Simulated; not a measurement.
Reactions of `O[SiH2]S[SiH3]`.

Program: an electronic-structure code. Geometries: PBE0-D4/def2-TZVP. ΔE: electronic, gas phase. CCSD(T)/CBS is the MP2 limit (def2-TZVPP, def2-QZVPP) plus CCSD(T) − MP2 in def2-TZVPP, frozen cores. For Ge, Sc, Se outer-core shells are correlated without core-valence functions, which leaves a few kJ/mol of doubt a bond. Scalar relativity is left out up to krypton. Each species was taken in one conformer, which may not be the lowest.

**Question.** Order these by ΔE at CCSD(T)/CBS, lowest first. (An estimate is asked.)
A. `O[SiH2]S[SiH3]` + `[AlH2][O][SiH2]S` → `O[SiH2]O[SiH2]S` + `[AlH2][S][SiH3]`
B. `O[SiH2]S[SiH3]` + `C#[C][GeH3]` → `C#C[SiH2]S[SiH3]` + `[OH][GeH3]`
C. `O[SiH2]S[SiH3]` + `C[SiH](N)[SeH]` → `N[SiH]([SiH3])[SeH]` + `CS[SiH2]O`
D. `O[SiH2]S[SiH3]` + `[NH2][Sc]([OH])[O][SiH3]` → `[NH2][Sc]([O][SiH3])[O][SiH3]` + `O[SiH2]S`
E. `O[SiH2]S[SiH3]` + `C=C1CC1C` → `C=C1CC1[SiH3]` + `CS[SiH2]O`
F. `O[SiH2]S[SiH3]` + `O[CH2][AlH][Cl]` → `[SiH3]O[CH2][AlH][Cl]` + `O[SiH2]S`
G. `O[SiH2]S[SiH3]` + `CB(Cl)[SiH2]O` → `O[SiH2]S[SiH2]Cl` + `CB[SiH2]O`

**Answer.** D (-12.2 kcal/mol), F (-8.3 kcal/mol), A (-4.6 kcal/mol), G (+1.0 kcal/mol), B (+14.3 kcal/mol), E (+18.2 kcal/mol), C (+30.1 kcal/mol).

Largest T1 diagnostic: 0.015, for `[NH2][Sc]([OH])[O][SiH3]`.

Wall times of runs on species here: PBE0-D4/def2-TZVP vibrational analysis (13 runs), 11 s to 5.7 min each. They ran on 2 to 4 threads of various AMD EPYC, Arm Neoverse and Intel Xeon processors (where recorded), plus one NVIDIA H100 GPU for 2 of the runs. Some shared hosts and GPUs; development build.
